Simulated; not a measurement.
Reactions of `[SiH3][Se][GeH3]`.

Computed with an electronic-structure code on PBE0-D4/def2-TZVP structures; ΔE is electronic, products minus reactants. CBS: MP2 limit from def2 TZ/QZ plus the TZ coupled-cluster correction, frozen cores. This one scheme is used for every species. Functionals use def2-TZVPP. Open shells (•) are unrestricted, without spin–orbit coupling. For Br, Ga, Ge, Se outer-core shells are correlated without core-valence functions, which leaves a few kJ/mol of doubt a bond. Scalar relativity is left out up to krypton. One conformer a species, not always the lowest.

```tsv
reaction	CCSD(T)/CBS(def2) (eV)
`[SiH3][Se][GeH3]` + `CF` → `FC[Se][SiH3]` + GeH₄	1.11
`[SiH3][Se][GeH3]` + `[NH2][GaH][SiH3]` → `[SiH3][NH][GaH][SiH3]` + `[GeH3][SeH]`	?
`[SiH3][Se][GeH3]` + `NBCN` → `NB[Se][SiH3]` + `N[CH2][GeH3]`	0.14
`[SiH3][Se][GeH3]` + `C[SeH]` → `C[Se][Se][SiH3]` + GeH₄	0.44
`[SiH3][Se][GeH3]` + `NB[SeH]` → `NB[Se][SiH3]` + `[GeH3][SeH]`	0.09
`[SiH3][Se][GeH3]` + `CO[SiH](O)Br` → `CO[SiH](Br)O[SiH3]` + `[GeH3][SeH]`	-0.37
`[SiH3][Se][GeH3]` + `C=C` → `C=C[Se][GeH3]` + SiH₄	?
`[SiH3][Se][GeH3]` + H₂ → `[GeH3][SeH]` + SiH₄	0.50
`[SiH3][Se][GeH3]` → `[GeH3][Se]`• + `[SiH3]`•	3.68
`[SiH3][Se][GeH3]` → `[SiH3][SeH]` + `[GeH2]`	?
```

(1) Fill in the missing values. (Best estimate.)

Largest T1 diagnostic: 0.015, for `[SiH3]`•.

Results:

(1) Computed: `[SiH3][Se][GeH3]` + `[NH2][GaH][SiH3]` → `[SiH3][NH][GaH][SiH3]` + `[GeH3][SeH]`: +0.14 eV; `[SiH3][Se][GeH3]` + `C=C` → `C=C[Se][GeH3]` + SiH₄: +1.09 eV; `[SiH3][Se][GeH3]` → `[SiH3][SeH]` + `[GeH2]`: +2.42 eV.

Wall times of runs on species here (2 to 13 atoms): PBE0-D4/def2-TZVPP single point (23 runs), 0.05 to 18 s each on 2 to 4 threads, plus one NVIDIA H100 GPU for one of the runs; PBE0-D4/def2-TZVP vibrational analysis (17 runs), 0.15 s to 3.2 min each on 2 to 4 threads. They ran on various AMD EPYC, Arm Neoverse and Intel Xeon processors (where recorded). Some hosts and some GPUs were shared with other jobs. The program was a development build.
